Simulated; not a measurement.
W(SMe2)(CO)5 (C7H6O5SW), relaxed as a singlet with RKS PBE-D4/def2-SVP, starting from the GFN2-xTB geometry. Force threshold 0.03 eV/Å.

In the def2 sets W takes a core potential; there is no spin–orbit coupling. The relaxation made no stability test and no search for a lower SCF solution.

Start:

```xyz
20

W    -0.987    0.730    0.214
S     0.414   -1.155   -0.997
C     0.986   -2.223    0.357
C     1.995   -0.349   -1.388
H     1.425   -1.623    1.149
H     1.714   -2.928   -0.038
H     0.120   -2.762    0.731
H     2.380    0.167   -0.513
H     2.698   -1.105   -1.729
H     1.805    0.361   -2.188
C    -2.030    2.139    1.129
O    -2.630    2.954    1.660
C    -2.488    0.392   -1.067
O    -3.349    0.218   -1.790
C     0.532    1.042    1.464
O     1.399    1.233    2.182
C    -0.240    2.088   -1.044
O     0.173    2.880   -1.751
C    -1.739   -0.645    1.452
O    -2.179   -1.415    2.167
```

Q: Estimate the energy that the relaxation releases and the steps that it takes.

A: 10.0 kcal/mol, in 7 steps; 36 s on 4 threads of Arm Neoverse V2 on a shared host. No frequencies were taken in this run, so the end may be a saddle point.

Q: Does the start keep its bonding?

A: By distances, no bond broke or formed. The bond that changes most is W1–C13, from 2.00 to 2.07 Å (atoms count from 1).

Q: Predict the relaxed structure.

A: 
Cartesian coordinates in Å:
```
W -0.9902 0.7388 0.2198
S 0.4252 -1.1078 -0.9457
C 1.0012 -2.2473 0.3581
C 2.0246 -0.3551 -1.3995
H 1.4937 -1.6871 1.1760
H 1.6943 -2.9901 -0.0823
H 0.1063 -2.7634 0.7516
H 2.4825 0.1447 -0.5245
H 2.6977 -1.1365 -1.8026
H 1.8153 0.3944 -2.1846
C -2.0836 2.1605 1.1189
O -2.7101 2.9885 1.6490
C -2.5381 0.3798 -1.1038
O -3.4157 0.1908 -1.8401
C 0.5721 1.0693 1.5156
O 1.4695 1.2409 2.2378
C -0.2314 2.1529 -1.0745
O 0.1925 2.9535 -1.8038
C -1.7786 -0.6681 1.5046
O -2.2273 -1.4586 2.2300
```
Bond lengths: 5 × C–O 1.16 to 1.17 Å; 5 × C–W 2.01 to 2.07 Å; 2 × C–S 1.82 Å; 1 × S–W 2.60 Å; 6 × C–H 1.11 Å.
